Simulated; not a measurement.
Task: These are the eigenvalues of the occupied orbitals of an atom or ion with whole-number occupations (eV). Calculated with a radial shooting solver on a logarithmic mesh with Libxc functionals: non-relativistic Kohn-Sham, LB94 model potential, spin-polarised, spherical densities, point nucleus.

| orbital | eigenvalue |
|---|---|
| 1s up | -118374.2 |
| 1s down | -118374.2 |
| 2s up | -21780.73 |
| 2s down | -21780.34 |
| 2p up | -21172.21 |
| 2p down | -21171.51 |
| 3s up | -6436.512 |
| 3s down | -6436.049 |
| 3p up | -6132.133 |
| 3p down | -6131.602 |
| 3d up | -5562.635 |
| 3d down | -5562.205 |
| 4s up | -2455.821 |
| 4s down | -2455.761 |
| 4p up | -2310.455 |
| 4p down | -2310.408 |
| 4d down | -2038.793 |
| 4d up | -2038.783 |
| 4f up | -1661.473 |
| 4f down | -1661.421 |
| 5s up | -1259.920 |
| 5s down | -1259.414 |
| 5p up | -1194.344 |

Which element is it, and in what charge state? The configuration may be excited. Open shells, if any, are filled with parallel spins first.

Result: Z = 99, einsteinium, charge +35: Es35+ in [Kr] 4d10 4f14 5s2 5p2. The list shows which subshells hold electrons but not how many an open one holds; the 1s level, -4350.2 hartree, gives Z - s = 93.3 by -(Z - s)^2/2, which with screening narrows Z to a few neighbours, and the depths of the outer levels then fix element, charge and occupations together.

The calculation behind this needed 0.26 s of wall time on one thread (processor not recorded).
